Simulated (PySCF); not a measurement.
# Mayer bond orders and bond lengths

C6H14OSi2.
Numbering: `[CH2:1]=[C:2]([CH3:3])[Si@:4]1([CH3:5])[CH2:6][Si@@H:7]([OH:8])[CH2:9]1` (hydrogens: H10, H11 on C1; H12, H13, H14 on C3; H15, H16, H17 on C5; H18, H19 on C6; H20 on Si7; H21 on O8; H22, H23 on C9)

Cartesian coordinates in Å at the GFN2-xTB level; atoms count from 1:
```xyz
23
C6H14OSi2 angstrom
C     -2.9070    0.1220    0.3488
C     -1.7323    0.3838   -0.2065
C     -1.6278    1.2562   -1.4200
Si    -0.1082   -0.3167    0.4670
C     -0.3609   -1.3459    2.0432
C      1.2816    1.0105    0.6044
Si     2.2635    0.1815   -0.8129
O      3.6811   -0.4954   -0.3796
C      0.9417   -1.1872   -0.8925
H     -3.8320    0.5188   -0.0446
H     -2.9957   -0.5002    1.2224
H     -2.6090    1.5766   -1.7658
H     -1.1258    0.7222   -2.2246
H     -1.0311    2.1386   -1.1953
H     -0.8137   -0.7554    2.8326
H     -1.0044   -2.1983    1.8542
H      0.5885   -1.7210    2.4103
H      0.9686    2.0339    0.4233
H      1.7970    1.0074    1.5615
H      2.4407    1.0240   -1.9974
H      4.4095    0.0406   -0.0796
H      1.3148   -2.1669   -0.6097
H      0.4560   -1.3023   -1.8562
```

Bond orders from the PBE0/pcSseg-1 density (PySCF). The structure is a single GFN2-xTB conformer in the gas phase; no vibrational or solvent corrections.

(1) How far do the computed orders between heavy atoms stray from the drawn ones?

(2) Set the Mayer orders of the bonds between heavy atoms beside their lengths.

Results:

(1) The largest departure is 0.198, at C2–Si4 (drawn single, 0.802). Drawn single, order below 0.88: C2–Si4 (0.802) and C6–Si7 (0.878).

(2) 
```json
{"bond": "C1–C2", "drawn as": "double", "length (Å)": "1.325", "Mayer order": "2.002"}
{"bond": "C2–C3", "drawn as": "single", "length (Å)": "1.498", "Mayer order": "1.051"}
{"bond": "C2–Si4", "drawn as": "single", "length (Å)": "1.893", "Mayer order": "0.802"}
{"bond": "Si4–C5", "drawn as": "single", "length (Å)": "1.899", "Mayer order": "0.998"}
{"bond": "Si4–C6", "drawn as": "single", "length (Å)": "1.927", "Mayer order": "0.897"}
{"bond": "C6–Si7", "drawn as": "single", "length (Å)": "1.913", "Mayer order": "0.878"}
{"bond": "Si7–O8", "drawn as": "single", "length (Å)": "1.630", "Mayer order": "1.073"}
{"bond": "Si7–C9", "drawn as": "single", "length (Å)": "1.904", "Mayer order": "0.897"}
{"bond": "C9–Si4", "drawn as": "single", "length (Å)": "1.926", "Mayer order": "0.904"}
```

Bonds between the same two heavy elements. C–C: lowest C2–C3 (1.051, 1.498 Å), highest C1–C2 (2.002, 1.325 Å). C–Si: lowest C2–Si4 (0.802, 1.893 Å), highest Si4–C5 (0.998, 1.899 Å); in 6 of the 15 pairs the longer bond (by over 0.003 Å) has the higher order (by 0.02 or more).

**Question.** And the bonds to hydrogen?

**Answer.** C–H: 0.94 to 0.96 (12 bonds); H–Si: 0.90 (1 bond); H–O: 0.94 (1 bond).

**Question.** Sum the orders of all bonds at each heavy atom with more than one neighbour and set the sums beside the valence in the SMILES.

**Answer.** C1 3.893 (drawn 4), C2 3.855 (drawn 4), C3 3.908 (drawn 4), Si4 3.601 (drawn 4), C5 3.845 (drawn 4), C6 3.655 (drawn 4), Si7 3.751 (drawn 4), O8 2.008 (drawn 2), C9 3.677 (drawn 4). Orders between atoms that aren't bonded are not in these sums.

For a closed shell the Mayer order of atoms A and B is Σ (PS)μν (PS)νμ over the basis functions μ on A and ν on B, with P the density and S the overlap matrix.

The run behind these numbers computed NMR shieldings as well. On Arm Neoverse V1, one thread, on a shared host, this took 61 s wall.
